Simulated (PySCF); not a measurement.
This PySCF input asks for the NMR shieldings of `C(#N)CC1SCCCS1`, C$_{6}$H$_{9}$NS$_{2}$; the geometry comes from GFN2-xTB.

```python
import basis_set_exchange as bse
import numpy as np
from pyscf import gto, dft
from pyscf.prop import nmr

atoms = """
N     3.780388   -0.434697   -1.721605
C     3.195470   -0.029009   -0.828347
C     2.439451    0.445049    0.303821
C     0.984767    0.001533    0.195598
S     0.155101    0.260176    1.806206
C    -1.440507   -0.508977    1.383004
C    -2.151944    0.215734    0.250606
C    -1.445231    0.052761   -1.086729
S     0.151912    0.928175   -1.141299
H     2.492266    1.536355    0.344584
H     2.879910    0.038951    1.219812
H     0.909951   -1.063151   -0.042359
H    -1.251858   -1.554790    1.130972
H    -2.023758   -0.463010    2.301452
H    -2.231755    1.277937    0.492059
H    -3.162676   -0.191707    0.160839
H    -1.259139   -0.998787   -1.315194
H    -2.031107    0.493774   -1.891737
"""
names = dict.fromkeys(["N", "C", "S", "H"], "pcSseg-1")
basis = {el: gto.basis.parse(bse.get_basis(n, elements=[el], fmt="nwchem")) for el, n in names.items()}
mol = gto.M(atom=atoms, basis=basis, charge=0, verbose=0)
mf = dft.RKS(mol, xc="PBE0")
mf.grids.level = 2
mf.grids.alignment = dft.numint.BLKSIZE   # the property module wants whole blocks of grid points
mf.conv_tol = 1e-9
mf.kernel()

calc = nmr.RKS(mf)   # GIAO
C = mf.mo_coeff
Co = C[:, mf.mo_occ > 0]
resp = mf.gen_response(singlet=True, hermi=2)
def vind(x):   # induced exchange potential for any number of trial vectors
    d = np.einsum("pi,xij,qj->xpq", C, 2 * x.reshape(-1, C.shape[1], Co.shape[1]), Co, optimize=True)
    return np.einsum("xpq,pi,qj->xij", resp(d - d.transpose(0, 2, 1)), C, Co, optimize=True).ravel()
mo1, _ = nmr.rhf.solve_mo1(calc, with_cphf=vind)
sigma = calc.kernel(mo1)
for i, s in enumerate(sigma):   # ppm
    w = np.linalg.eigvalsh((s + s.T) / 2)
    print("%2d %-2s iso %8.1f  s11 %8.1f  s22 %8.1f  s33 %8.1f" % (i, mol.atom_pure_symbol(i), w.mean(), *w))
```

**Question.** Give the expected output.

**Answer.** 
```
 0 N  iso    -37.1  s11   -209.2  s22   -198.1  s33    296.2
 1 C  iso     65.7  s11    -51.5  s22    -44.6  s33    293.3
 2 C  iso    163.2  s11    143.7  s22    161.9  s33    184.0
 3 C  iso    126.0  s11    114.5  s22    128.4  s33    135.1
 4 S  iso    414.6  s11    197.3  s22    460.4  s33    586.1
 5 C  iso    146.7  s11    139.3  s22    145.2  s33    155.6
 6 C  iso    156.8  s11    143.5  s22    145.1  s33    181.7
 7 C  iso    147.5  s11    139.9  s22    146.7  s33    155.8
 8 S  iso    414.8  s11    204.5  s22    463.2  s33    576.7
 9 H  iso     29.3  s11     25.0  s22     28.5  s33     34.3
10 H  iso     29.2  s11     23.3  s22     29.1  s33     35.1
11 H  iso     27.6  s11     24.1  s22     26.8  s33     32.0
12 H  iso     28.8  s11     24.2  s22     27.7  s33     34.5
13 H  iso     28.9  s11     23.0  s22     26.8  s33     36.7
14 H  iso     29.9  s11     27.1  s22     27.4  s33     35.4
15 H  iso     29.7  s11     25.0  s22     27.3  s33     36.8
16 H  iso     28.9  s11     24.0  s22     27.9  s33     34.6
17 H  iso     28.8  s11     23.0  s22     26.9  s33     36.6
```

These numbers come from an equivalent density-fitted implementation of the same equations, which agrees with the script to about 0.01 ppm for H and up to a few tenths of a ppm for heavy atoms, so last digits may differ.

**Question.** Turn these shieldings into chemical shifts. δ = σ(ref) − σ, references computed at the same level: 15N (267.73 ppm) against NH3; TMS for 13C (186.93 ppm), 1H (31.72 ppm); CS2 for 33S (503.73 ppm).

**Answer.** Averaging equivalent atoms: N 0: 304.8; C 1: 121.2; C 3: 60.9; C 5/7: 39.8; C 6: 30.1; C 2: 23.7; S 4/8: 89; H 11: 4.08; H 12/16: 2.90; H 13/17: 2.87; H 9/10: 2.51; H 15: 2.05; H 14: 1.77 ppm. Experimental scales use liquid or dissolved standards, which lie at an offset from isolated NH3 (liquid NH3: subtract about 20 ppm). Unscaled 15N shifts of sp2 nitrogen come out 20 to 40 ppm too high even then.

Size and cost of the density-fitted run: 212 basis functions, 39 s wall time on 1 thread of an Arm Neoverse V2, shared host.
